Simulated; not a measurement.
Correlation energies from several functionals, in hartree. Species: Al3+ [Ne]; H 1s1; Am+ [Rn] 5f7 7s1. All-electron calculation, non-relativistic Kohn-Sham, LDA (Slater exchange, Perdew-Wang correlation), spin-polarised, spherical densities, point nucleus. Program: a radial shooting solver on a logarithmic mesh with Libxc functionals. Every spin shell is full or empty, so the densities are truly spherical. Functionals are evaluated on that one density, not self-consistently.

functional,Al3+,H,Am+
PW92,-0.84839,-0.021698,-9.9796
PZ,-0.84552,-0.021838,-9.9831
Wigner,-0.53207,0,-4.9854
Chachiyo,-0.83330,-0.021735,-9.8690
PBE,-0.38221,-0.0057148,-5.9488
PBEsol,-0.45060,-0.0076615,-6.6384
LYP,-0.42105,0,-5.1321
PW91,-0.42311,-0.0063152,-6.3721
TPSS,-0.38557,0,-5.9445
revTPSS,-0.39476,0,-5.9896
SCAN,-0.37215,0,-6.0148
r2SCAN,-0.37548,0,-6.0262
Tao-Mo,-0.34601,0,-5.8336

Timing: 3 timed runs behind this needed 0.14 to 0.66 s of wall time each, on one thread (processor not recorded).
